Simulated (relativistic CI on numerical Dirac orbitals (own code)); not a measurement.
Radial Dirac CI calculation of Rn XXXV.

Command:

```sh
python run_levels.py task.json out
```

Input:

```
atom Rn  Z=86  charge=34  electrons=52
nucleus A=222  rms_radius_fm=5.6915
hamiltonian dirac-coulomb  breit=on  qed=on  c_scale=1
orbitals kli  potential=per-configuration
slater_scale 1
correlation none
mixing on
grid step=0.0125 r_max=4.3
scf mixing=0.4 start=bare max_iterations=150 tolerance=2e-08 node_fill=0.05
configurations
  [Kr] 4d10 4f6
end
```

Output:

```
SCF 1: [Kr] 4d10 4f6
 iter      energy (Ha)   residual   last orbital (Ha)
    1    -22009.431946   1.54e+01   -232.56509
    2    -22677.081370   9.43e+00   -144.22721
    3    -22964.131132   1.96e+00    -47.36310
    4    -22982.535981   1.24e+00    -56.67845
    5    -22989.616723   9.03e-02    -50.82651
    6    -22989.654333   8.05e-03    -50.29765
    7    -22989.654737   4.23e-03    -50.33058
    8    -22989.655222   1.32e-04    -50.34890
    9    -22989.655231   2.35e-05    -50.34958
   10    -22989.655234   2.38e-06    -50.34967
   11    -22989.655234   4.90e-08    -50.34966
   12    -22989.655234   2.44e-09    -50.34965
orbital energies (Ha): 3d5/2 -150.4171  4s -81.4951  4p1/2 -76.5265  4p3/2 -70.1056  4d3/2 -62.0968  4d5/2 -60.8230  4f5/2 -50.7022  4f7/2 -50.3497
configuration averages (Ha): Dirac-Coulomb, Breit, QED
  4f6                         -22989.655234   29.097686   20.369552
levels: no., configuration, term, J, E (cm-1), weight
   1 4f6                    5D   0                0.0  0.44
   2 4f6                    5D   1            39496.3  0.46
   3 4f6                    7F   2            67363.0  0.60
   4 4f6                    7F   3            85819.1  0.63
   5 4f6                    5G   6            94831.9  0.23
   6 4f6                    7F   4            98788.7  0.59
   7 4f6                    7F   0           103485.1  0.61
   8 4f6                    7F   5           105785.3  0.47
   9 4f6                    7F   6           129471.8  0.29
  10 4f6                    7F   1           136270.4  0.40
  11 4f6                    3F   2           138619.2  0.31
  12 4f6                    3G   3           146851.5  0.26
  13 4f6                    5L   7           155192.9  0.43
  14 4f6                    3H   4           156409.1  0.21
lowest total energy -22941.769774 Ha
end: converged
```

Against the reference input this run has: start potential bare. The reference run ends at -22941.769774 Ha with Breit and QED terms. The change (start potential bare) leaves the energy and the levels as they were.
